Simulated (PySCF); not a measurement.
Choosing a molecule for a target property.

Species are written as SMILES; each is one conformer at its optimised geometry, gas phase (atoms past krypton carry core potentials, spin–orbit coupling is left out). Electronic properties by PySCF.

The conformers computed, where there is a choice (atom-mapped SMILES and torsion angles):
- `[F:1][SiH2:2][CH:3]([Cl:4])[Cl:5]`: F1–Si2–C3–Cl4 62°
- `[F:1][C:2]([F:3])([F:4])[O:5][GaH-:6]1[Cl+:7][GaH2-:8][Cl+:9]1`: F1–C2–O5–Ga6 -38°, C2–O5–Ga6–Cl7 100°
- `[SiH3:1][NH:2][SiH:3]1[NH:4][SiH2:5][NH:6]1`: Si1–N2–Si3–N4 -63°

(1) Wanted: lowest singlet excitation between 5 eV and 6.3 eV (TDDFT CAM-B3LYP/def2-SVPD) and static isotropic polarisability below 150 au (CAM-B3LYP/def2-SVPD), at PBE0-D3(BJ)/def2-SVP geometries. Which candidate meets both?
A. `C[c-]12->[Os+]345(<-[C-]#[O+])(<-[C-]#[O+])(<-[cH]([cH]->3[cH]->41)[cH]->52)[Sn]([Cl])([Cl])[Cl]`
B. `[SiH3]N[SiH]1N[SiH2]N1`
C. `F[SiH2]C(Cl)Cl`
D. `FC(F)(F)[O][GaH-]1[Cl+][GaH2-][Cl+]1`

Answers

(1) B. Computed values:
```
                                                                                         species  lowest singlet excitation  static isotropic polarisability
C[c-]12->[Os+]345(<-[C-]#[O+])(<-[C-]#[O+])(<-[cH]([cH]->3[cH]->41)[cH]->52)[Sn]([Cl])([Cl])[Cl]                    4.27 eV                         207.9 au
                                                                          [SiH3]N[SiH]1N[SiH2]N1                    6.13 eV                          95.7 au
                                                                                  F[SiH2]C(Cl)Cl                    6.47 eV                          65.7 au
                                                            FC(F)(F)[O][GaH-]1[Cl+][GaH2-][Cl+]1                    6.78 eV                          99.7 au
```

Cost: 4 timed runs behind this (TDDFT CAM-B3LYP/def2-SVPD; inputs of 8 to 22 atoms) needed 2.1 to 8.7 min of wall time each, on 1 to 2 threads of various Arm Neoverse and Intel Xeon processors. The hosts were shared with other jobs, which can slow a run.
